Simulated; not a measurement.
Results of a calculation; reference values are marked as such.
Initial-state core-level shifts of neutral astatine when its valence configuration changes from [Hg] 6p5. Level of theory: scalar-relativistic Kohn-Sham, BLYP, spin-polarised, spherical densities, finite nucleus; open shells are filled with parallel spins first (spin-orbit coupling, left out, can overturn this in heavy ions); Fermi nuclear charge, rms radius 5.5391 fm (a radial shooting solver on a logarithmic mesh with Libxc functionals). Shifts are changes of the shell-averaged eigenvalues in eV (positive: less bound); the change of the density at the nucleus, which sets a Mossbauer isomer shift, is in e/bohr^3, on a base of 3.809e+06.

| valence | 1s | 2s | 2p | 4d | density at nucleus |
|---|---|---|---|---|---|
| [Xe] 4f14 5d9 6s2 6p6 | -6.718 | -6.983 | -6.976 | -6.612 | +115.7 |
| [Xe] 4f13 5d10 6s2 6p6 | -22.870 | -24.628 | -24.432 | -21.479 | +399.8 |
| [Xe] 4f14 5d10 6s1 6p6 | -1.737 | -1.708 | -1.704 | -1.720 | -456.7 |

Timing: 4 timed runs behind this took 0.31 to 0.33 s of wall time each, on one thread (processor not recorded).
